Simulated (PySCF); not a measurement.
**What settings do to a single point of [Ra(NH3)3]2+**

The sound run of [Ra(NH3)3]2+ (singlet) uses PySCF 2.14.0, RKS r2SCAN, Ra CRENBL with ECP78, N def2-SVP, H def2-SVP; non-relativistic Hamiltonian with scalar-relativistic core potentials where named; density fitting; no spin-orbit coupling, grid (50, 194), threshold 1e-8 Eh and 55 cycles, at the relaxed geometry:

```xyz
13

Ra    0.0000    0.0000    0.0000
N     2.9319   -0.0003    0.0000
H     3.3736   -0.4642    0.8036
H     3.3736   -0.4642   -0.8036
H     3.3722    0.9282    0.0000
N    -1.4657    2.5392    0.0000
H    -1.2848    3.1537    0.8036
H    -1.2848    3.1537   -0.8036
H    -2.4900    2.4563    0.0000
N    -1.4662   -2.5390    0.0000
H    -2.0888   -2.6895    0.8036
H    -2.0888   -2.6895   -0.8036
H    -0.8823   -3.3845    0.0000
```

There Ra1 has a Mulliken charge of 1.54 e and the dipole about the centre of mass is 0.00 D. Each run below changes one thing and starts from free metal ions and neutral atoms unless it says otherwise; with 55 cycles, smearing, a level shift and second-order steps follow where DIIS fails, and their cycles count. Energy shifts count from the sound run.

```csv
change,outcome,cycles,energy shift (eV),largest force component (eV/Å),charge on Ra1 (e),dipole about the centre of mass (D)
"grid (40, 110)",converged,8,0.0293,0.08,1.54,0.00
```

(1) One further run converged with energy shift (eV) 2.72, largest force component (eV/Å) 3.57, charge on Ra1 (e) 1.55, dipole about the centre of mass (D) 0.00. Which change was it?
A. start from the bare core Hamiltonian, limit 81 cycles
B. all coordinates × 1.12
C. threshold 0.0001

(2) And the other changes listed?

Forces carry noise of the integration grid, about 0.01 to 0.03 eV/Å.

No frequency check is given that shows the relaxed geometry to be a minimum.

Answers

(1) B.

(2) 
```tsv
change	outcome	cycles	energy shift (eV)	largest force component (eV/Å)	charge on Ra1 (e)	dipole about the centre of mass (D)
threshold 0.0001	converged	5	0.0000	0.01	1.54	0.00
start from the bare core Hamiltonian, limit 81 cycles	converged	11	0.0000	0.01	1.54	0.00
```

Time and hardware: 6 timed runs behind this (inputs of 13 atoms) needed 9.4 to 82 s of wall time each (median 14 s), on 2 threads of Arm Neoverse N1. The hosts were shared with other jobs.
